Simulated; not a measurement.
System: NCO, charge 0, doublet. NCO (SMILES C(=O)=[N], doublet).
B3LYP-D3(BJ)/def2-TZVP minimum from the program:
```xyz
3

N      0.0000     0.0000    -1.2622
C      0.0000     0.0000    -0.0406
O      0.0000     0.0000     1.1348
```
Charge 0, spin multiplicity 2.

Quantity: enthalpy of formation at 298 K (by atomisation, with harmonic B3LYP-D3(BJ) thermal terms and the atoms' measured values of the G2/97 table; no spin-orbit terms), in kcal/mol. Open shells are spin-unrestricted; no spin-orbit coupling. CBS(X,Y): correlation extrapolated as X^-3, Hartree-Fock from the larger set (Q,5: extrapolated as (X+1)exp(-9√X)). A bracket is a step between two methods taken in the basis named. Functionals run without relativity, which enters their misses. Double hybrids freeze cores in their MP2 part. 'core' is core correlation in cc-pwCVTZ, 'X2C' scalar relativity in cc-pVTZ-DK, both at CCSD(T). The UHF reference of CNO ([N]=C=O, doublet) is spin-contaminated (<S^2> up to 0.10 over the pure value in the sets run).

Measured: 30.4 kcal/mol, 127.4 kJ/mol (Active Thermochemical Tables 1.112 (ions: stationary electron), as tabulated in the package chemicals); atomic spin-orbit terms, which the calculations lack, would raise the computed values.

Problem. How far off this value is PBE/def2-TZVPD, in which direction, and which of these levels come nearer: B3LYP/def2-TZVPD, wB97M-V/def2-TZVPD, B2PLYP/def2-TZVPD, CCSD(T)/CBS(cc-pVQZ,cc-pV5Z) + core + X2C?

Solution. PBE gives -1.7 kcal/mol, 32.1 kcal/mol below it. Errors of the others: B3LYP/def2-TZVPD -5.6; wB97M-V/def2-TZVPD -4.1; B2PLYP/def2-TZVPD -1.9; CCSD(T)/CBS(cc-pVQZ,cc-pV5Z) + core + X2C 0.9; CCSD(T)/CBS(cc-pVQZ,cc-pV5Z) + [CCSDT(Q) - CCSD(T)]/cc-pVTZ + [CCSDTQ - CCSDT(Q)]/cc-pVDZ + core + X2C 0.0 kcal/mol. Nearer than PBE: B3LYP/def2-TZVPD, wB97M-V/def2-TZVPD, B2PLYP/def2-TZVPD, CCSD(T)/CBS(cc-pVQZ,cc-pV5Z) + core + X2C, CCSD(T)/CBS(cc-pVQZ,cc-pV5Z) + [CCSDT(Q) - CCSD(T)]/cc-pVTZ + [CCSDTQ - CCSDT(Q)]/cc-pVDZ + core + X2C.
